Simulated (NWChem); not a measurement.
System: GaH$_{2}$SCl$_{2}$F; SMILES of its parts S.[Cl][Ga]([F])[Cl]

Here is an NWChem input.

```
start job
memory heap 200 mb stack 900 mb global 1100 mb
geometry units angstroms noautoz
  Ga    -0.102755     0.214554     0.268988
  F     -0.292142    -0.276122     1.970836
  Cl    -1.779061     1.200835    -0.655619
  Cl     1.928206     0.673277    -0.332274
  S     -0.227028    -2.242634    -0.464328
  H      1.137327    -2.291362    -0.486625
  H     -0.272935    -2.486773     0.879979
end
basis spherical
  * library 6-311g**
end
dft
  xc pbe0
  iterations 150
  mulliken
end
task dft energy
```

All runs use the structure optimised with PBE-D3(BJ)/def2-SVP.

Predict the main results of this run. (PBE0/6-311G** (spherical d).) Quantities: basis functions; energy (Ha); highest occupied level (eV); orbital gap (eV); dipole (D).


| Property | Result |
|---|---|
| number of basis functions | 152 |
| energy (Ha) | -3343.89 |
| highest occupied level (eV) | -9.11 |
| orbital gap (eV) | 7.63 |
| dipole (D) | 4.56 |
